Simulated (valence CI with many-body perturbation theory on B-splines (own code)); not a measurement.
Forbidden lines of Es XCIII

Calculated by configuration interaction combined with many-body perturbation theory (CI+MBPT): five valence electrons over a frozen Dirac-Fock core [He], radial functions for each j: 9 s, 9 p, 8 d, 6 f, 3 g, 1 h, with the one-electron correlation potential Σ1 (screened to all orders), the two-electron term Σ2, the three-electron term Σ3, Breit, model QED; selected single and double excitations, second order for the rest (own B-spline code, finite nucleus).

The last digits are not significant, and no measured levels were compared; by estimate large intervals hold to a few tenths of a per cent, small ones and those within an open d or f shell to about a per cent. Among the levels kept, up to 1500 cm⁻¹ of a level comes from second order outside the variational space, and about a tenth of that is noise between levels of different J, which matters for small intervals.

Lines 51 to 77 of 77 in falling wavelength, among levels below 24128 eV, chosen from the decays that carry over 1 % of a level's rate. Wavelengths and rates use the calculated energies. Electric multipoles are in the length gauge, E1 and E2 with the static RPA response of the core. Weak lines are less certain than strong ones. Lines between different terms over intervals too small for the method are left out, as are lines whose strength nearly cancels. The highest levels of a list are the least certain.

Levels are named by their leading jj configuration (3d3/2^4 stands for four electrons in 3d with j = 3/2), which in mixed levels can hold well under half, so a name can repeat and another be missing. Letters in brackets count levels of one name in rising energy.

```tsv
λ vac (Å)	Upper	Lower	Type	A (s⁻¹)	Branch %
0.7119	(2s^2 2p1/2 2p3/2 3p3/2) J=1/2 [b]	(2s^2 2p1/2 2p3/2^2) J=5/2	E2	1.10e+13	18.0
0.7112	(2s^2 2p1/2 2p3/2 3p3/2) J=1/2 [b]	(2s^2 2p1/2 2p3/2^2) J=3/2	E2	5.82e+12	9.6
0.6969	(2s 2p1/2^2 2p3/2 3d5/2) J=9/2	(2s 2p1/2^2 2p3/2^2) J=5/2	M2	8.31e+11	52.9
0.6969	(2s 2p1/2^2 2p3/2 3d5/2) J=9/2	(2s 2p1/2^2 2p3/2^2) J=5/2	E3	5.46e+10	3.5
0.6945	(2s^2 2p1/2 2p3/2 3d5/2) J=9/2	(2s^2 2p1/2 2p3/2^2) J=5/2	M2	8.31e+11	46.9
0.6945	(2s^2 2p1/2 2p3/2 3d5/2) J=9/2	(2s^2 2p1/2 2p3/2^2) J=5/2	E3	5.56e+10	3.1
0.5378	(2s^2 2p1/2 2p3/2 3p3/2) J=5/2 [a]	(2s^2 2p1/2^2 2p3/2) J=3/2	E2	1.71e+12	3.9
0.5378	(2s^2 2p1/2 2p3/2 3p3/2) J=5/2 [a]	(2s^2 2p1/2^2 2p3/2) J=3/2	M1	7.66e+11	1.7
0.5377	(2s^2 2p1/2 2p3/2 3p3/2) J=1/2 [a]	(2s^2 2p1/2^2 2p3/2) J=3/2	E2	3.81e+12	8.3
0.5377	(2s^2 2p1/2 2p3/2 3p3/2) J=1/2 [a]	(2s^2 2p1/2^2 2p3/2) J=3/2	M1	5.09e+11	1.1
0.5376	(2s^2 2p1/2 2p3/2 3p3/2) J=3/2 [a]	(2s^2 2p1/2^2 2p3/2) J=3/2	E2	7.50e+12	15.7
0.5376	(2s^2 2p1/2 2p3/2 3p3/2) J=7/2	(2s^2 2p1/2^2 2p3/2) J=3/2	E2	8.74e+12	18.2
0.5367	(2s^2 2p1/2 2p3/2 3p3/2) J=3/2 [b]	(2s^2 2p1/2^2 2p3/2) J=3/2	E2	9.14e+11	2.2
0.5367	(2s^2 2p1/2 2p3/2 3p3/2) J=3/2 [b]	(2s^2 2p1/2^2 2p3/2) J=3/2	M1	8.02e+11	1.9
0.5365	(2s^2 2p1/2 2p3/2 3p3/2) J=5/2 [b]	(2s^2 2p1/2^2 2p3/2) J=3/2	E2	6.81e+12	14.5
0.5356	(2s^2 2p1/2 2p3/2 3p3/2) J=1/2 [b]	(2s^2 2p1/2^2 2p3/2) J=3/2	E2	4.69e+12	7.7
0.5296	(2s^2 2p1/2^2 4p3/2) J=3/2	(2s^2 2p1/2^2 2p3/2) J=3/2	E2	3.65e+12	2.2
0.5265	(2s 2p1/2^2 2p3/2 3p3/2) J=7/2	(2s^2 2p1/2^2 2p3/2) J=3/2	M2	8.99e+11	3.2
0.5257	(2s^2 2p1/2 2p3/2 3d5/2) J=9/2	(2s^2 2p1/2^2 2p3/2) J=3/2	E3	1.94e+11	10.9
0.5244	(2s^2 2p1/2^2 4f5/2) J=5/2	(2s^2 2p1/2^2 2p3/2) J=3/2	E2	1.23e+13	1.3
0.5230	(2s 2p1/2^2 2p3/2 3d3/2) J=5/2 [a]	(2s^2 2p1/2^2 2p3/2) J=3/2	E2	3.21e+13	5.3
0.5227	(2s^2 2p1/2^2 4f7/2) J=7/2	(2s^2 2p1/2^2 2p3/2) J=3/2	E2	9.12e+13	12.2
0.5200	(2s 2p1/2^2 2p3/2 3d3/2) J=3/2 [b]	(2s^2 2p1/2^2 2p3/2) J=3/2	E2	4.02e+13	3.7
0.5198	(2s 2p1/2^2 2p3/2 3d3/2) J=5/2 [b]	(2s^2 2p1/2^2 2p3/2) J=3/2	E2	2.52e+13	3.3
0.5195	(2s 2p1/2^2 2p3/2 3d3/2) J=1/2 [b]	(2s^2 2p1/2^2 2p3/2) J=3/2	E2	5.46e+13	4.4
0.5143	(2s 2p1/2^2 2p3/2 3d5/2) J=5/2	(2s^2 2p1/2^2 2p3/2) J=3/2	E2	4.82e+13	1.1
0.5139	(2s 2p1/2^2 2p3/2 3d5/2) J=3/2	(2s^2 2p1/2^2 2p3/2) J=3/2	E2	9.69e+13	2.2
```

The calculation behind this took 3 min on one thread of Arm Neoverse V1. The host was shared with other jobs, which can slow a run.
